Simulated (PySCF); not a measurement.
Cartesian coordinates (Å):
```xyz
4

Al    -0.1742     0.7183    -0.4747
S      1.1394    -0.8780    -0.0257
H      0.1187    -1.7685    -0.0774
H     -1.0839     1.9283    -0.8003
```
Charge +1, spin multiplicity 1.

Problem. What is the computed LUMO, total energy, HOMO–LUMO gap and HOMO (B3LYP-D3(BJ)/def2-TZVP (PySCF))?

Solution. 
```json
{
 "LUMO": "-8.00 eV",
 "total_energy": "-641.6163 Ha",
 "HOMO–LUMO gap": "5.63 eV",
 "HOMO": "-13.64 eV"
}
```
